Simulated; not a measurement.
Values are calculated unless marked as measured or tabulated.
All-electron atom: Ba2+ in [Kr] 4d10 5s2 5p5 5d1 (not the ground configuration). Level of theory: scalar-relativistic Kohn-Sham, r2SCAN, spin-polarised, spherical densities, finite nucleus; open shells are filled with parallel spins first (spin-orbit coupling, left out, can overturn this in heavy ions); meta-GGA in the generalised Kohn-Sham scheme; Fermi nuclear charge, rms radius 4.8378 fm (a radial shooting solver on a logarithmic mesh with Libxc functionals).

Unscreened Slater integrals over Kohn-Sham orbitals (cm^-1). They are taken over the spin-up orbitals. Empty in this configuration: 6s.

| integral | value |
|---|---|
| F0(5d,5d) | 74409 |
| F2(5d,5d) | 39215 |
| F4(5d,5d) | 26089 |
| F0(5d,5p) | 85422 |
| F2(5d,5p) | 41581 |
| G1(5d,5p) | 48151 |
| G3(5d,5p) | 29931 |
| F0(5d,5s) | 88491 |
| G2(5d,5s) | 30412 |
| F0(5d,4d) | 96765 |
| F2(5d,4d) | 19144 |
| F4(5d,4d) | 8036.3 |
| G0(5d,4d) | 4317.5 |
| G2(5d,4d) | 5161.0 |
| G4(5d,4d) | 4232.8 |
| F0(5d,6s) | 58181 |
| G2(5d,6s) | 16304 |
| F0(5p,5p) | 105290 |
| F2(5p,5p) | 57120 |
| F0(5p,5s) | 112060 |
| G1(5p,5s) | 75430 |
| F0(5p,4d) | 131160 |
| F2(5p,4d) | 37517 |
| G1(5p,4d) | 10941 |
| G3(5p,4d) | 10516 |
| F0(5p,6s) | 62288 |
| G1(5p,6s) | 5668.4 |
| F0(5s,5s) | 120800 |
| F0(5s,4d) | 147470 |
| G2(5s,4d) | 16712 |
| F0(5s,6s) | 63484 |
| G0(5s,6s) | 3357.6 |
| F0(4d,4d) | 247290 |
| F2(4d,4d) | 125970 |
| F4(4d,4d) | 84128 |
| F0(4d,6s) | 67648 |
| G2(4d,6s) | 2364.3 |
| F0(6s,6s) | 50958 |

Derived for the open shells (J is the average intra-shell exchange parameter used in DFT+U). 5p: J = F2/5 = 11420 cm^-1. 5d: Racah B = F2/49 - 5 F4/441 = 504.5 cm^-1, C = 35 F4/441 = 2071 cm^-1, C/B = 4.10, F4/F2 = 0.665, J = (F2 + F4)/14 = 4665 cm^-1.

Time and hardware: the run behind this took 0.19 s (wall time) on one thread (processor not recorded).
